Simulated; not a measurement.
Values are calculated unless marked as measured or tabulated.
Minus the highest occupied eigenvalue as an estimate of the ionisation energy, Rn to Rn19+. The LB94 potential has the -1/r tail that LDA and GGA lack but no energy functional. Code: a radial shooting solver on a logarithmic mesh with Libxc functionals. Model: Dirac Kohn-Sham, LB94 model potential, spin-unpolarised, spherical densities, finite nucleus; open shells fill j = l - 1/2 first; Fermi nuclear charge, rms radius 5.6915 fm.

| species | configuration | HOMO | -e(HOMO) (eV) | <r> (bohr) | IE, NIST (eV) | kind |
|---|---|---|---|---|---|---|
| Rn | [Rn] | 6p3/2 | 11.295 | 2.55 | 10.749 | exp. |
| Rn+ | [Hg] 6p5 | 6p3/2 | 19.877 | 2.41 | 19.0 | theory |
| Rn2+ | [Hg] 6p4 | 6p3/2 | 29.250 | 2.30 | 29 | semi-emp. |
| Rn3+ | [Hg] 6p3 | 6p3/2 | 39.311 | 2.21 | 37 | theory |
| Rn4+ | [Hg] 6p2 | 6p1/2 | 55.599 | 1.93 | 53 | theory |
| Rn5+ | [Hg] 6p1 | 6p1/2 | 67.743 | 1.87 | 64 | theory |
| Rn6+ | [Hg] | 6s1/2 | 94.977 | 1.66 | 88 | theory |
| Rn7+ | [Xe] 4f14 5d10 6s1 | 6s1/2 | 109.26 | 1.63 | 102 | theory |
| Rn8+ | [Xe] 4f14 5d10 | 5d5/2 | 155.69 | 1.05 | 154 | theory |
| Rn9+ | [Xe] 4f14 5d9 | 5d5/2 | 176.58 | 1.04 | 174 | theory |
| Rn10+ | [Xe] 4f14 5d8 | 5d5/2 | 198.08 | 1.02 | 195 | theory |
| Rn11+ | [Xe] 4f14 5d7 | 5d5/2 | 220.16 | 1.00 | 218 | theory |
| Rn12+ | [Xe] 4f14 5d6 | 5d5/2 | 242.80 | 0.985 | 240 | theory |
| Rn13+ | [Xe] 4f14 5d5 | 5d5/2 | 265.98 | 0.970 | 264 | theory |
| Rn14+ | [Xe] 4f14 5d4 | 5d3/2 | 295.74 | 0.934 | 293 | theory |
| Rn15+ | [Xe] 4f14 5d3 | 5d3/2 | 320.41 | 0.921 | 317 | theory |
| Rn16+ | [Xe] 4f14 5d2 | 5d3/2 | 345.59 | 0.908 | 342 | theory |
| Rn17+ | [Xe] 4f14 5d1 | 5d3/2 | 371.29 | 0.896 | 367 | theory |
| Rn18+ | [Xe] 4f14 | 5p3/2 | 478.60 | 0.818 | 488 | theory |
| Rn19+ | [Kr] 4d10 4f14 5s2 5p5 | 5p3/2 | 507.08 | 0.809 | 520 | theory |

Reference values: NIST Atomic Spectra Database (exp. = measured, semi-emp. = semi-empirical, theory = theoretical value adopted there). Spin polarisation and multiplet splitting are left out.

Beside tabulated values, note that spin-unpolarised runs miss the spin-polarisation part of the exchange energy of open shells.

Time and hardware: 20 timed runs behind this needed 0.17 to 8.4 s of wall time each (median 0.2 s), on one thread (processor not recorded).
